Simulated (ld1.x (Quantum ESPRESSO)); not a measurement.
**tellurium: RRKJ pseudisation with PBEsol, fully relativistic reference atom.**

The input file (ld1.x (Quantum ESPRESSO) 7.5):

```
&input
   title='Te', zed=52., rel=2, dft='PBESOL', iswitch=3,
   config='[Kr] 4d10 5s2 5p4 5d-2', rel_dist='average',
   nld=5, rlderiv=2.15, eminld=-3.0, emaxld=5.0, deld=0.02
 /
 &inputp
   pseudotype=2, tm=.false., lloc=-2, rcloc=1.80,
   nlcc=.false.,
   file_pseudopw='Te.UPF', file_wfcaegen='ae.wfc', file_wfcncgen='nc.wfc', file_beta='beta', file_chi='chi'
 /
3
5S  1  0   2.00   0.00  1.80  1.80  0.0
5P  2  1   4.00   0.00  1.65  1.65  0.0
5D  3  2  -2.00   0.20  1.95  1.95  0.0
 &test
   configts(1)='5s2 5p4'
 /
```

Command:

```bash
ld1.x < Te.in > Te.out
```

The program printed (shortened: banner, matrices, multipoles, cross overlaps and the repeated all-electron block are left out):

```
[... start of the log left out ...]
     s(3D/3D) =  1.000000  <r> =   0.2948  <r2> =    0.1030  r(max) =   0.2372
     s(3D/3D) =  1.000000  <r> =   0.2984  <r2> =    0.1054  r(max) =   0.2402
     s(4D/4D) =  1.000000  <r> =   0.9655  <r2> =    1.0966  r(max) =   0.8076
     s(4D/4D) =  1.000000  <r> =   0.9778  <r2> =    1.1252  r(max) =   0.8177
     s(5S/5S) =  1.000000  <r> =   2.0840  <r2> =    4.9356  r(max) =   1.7972
     s(5P/5P) =  1.000000  <r> =   2.5760  <r2> =    7.6885  r(max) =   2.1144
     s(5P/5P) =  1.000000  <r> =   2.7066  <r2> =    8.5014  r(max) =   2.1952

     ------------------------ End of All-electron run ------------------------

     --------------------- Generating NC pseudopotential ---------------------

      Generating local potential from pseudized AE potential:
      Matching radius rcloc =   1.8000
      Enforcing V''(0)=0 (lloc=-2)

      Local pseudo, rcloc= 1.820 Estimated cut-off energy=     9.61 Ry

     Fully relativistic calculation: |psi|^2

     Wfc 5S LC norm =  0.99989952 SC norm =  0.00009627 missing  0.00000421

     Wfc 5P LC norm =  0.99993514 SC norm =  0.00006453 missing  0.00000033

     Wfc 5P LC norm =  0.99994136 SC norm =  0.00005123 missing  0.00000741

      Wfc   5S  rcut= 1.820  Estimated cut-off energy=       37.34 Ry
     l=   0 Node at 0.67790798
      This function has    1 nodes for 0 < r <    1.820

 %%%%%%%%%%%%%%%%%%%%%%%%%%%%%%%%%%%%%%%%%%%%%%%%%%%%%%%%%%%%%%%%%%%%%%%%%%%%%%
     Error in routine compute_phi (1):
     phi has nodes before r_c
 %%%%%%%%%%%%%%%%%%%%%%%%%%%%%%%%%%%%%%%%%%%%%%%%%%%%%%%%%%%%%%%%%%%%%%%%%%%%%%

     stopping ...
```

The run stopped because the RRKJ expansion in Bessel functions gave a pseudo-wave with a node inside its radius.

The run took about 0.15 s on one core of a shared server CPU.
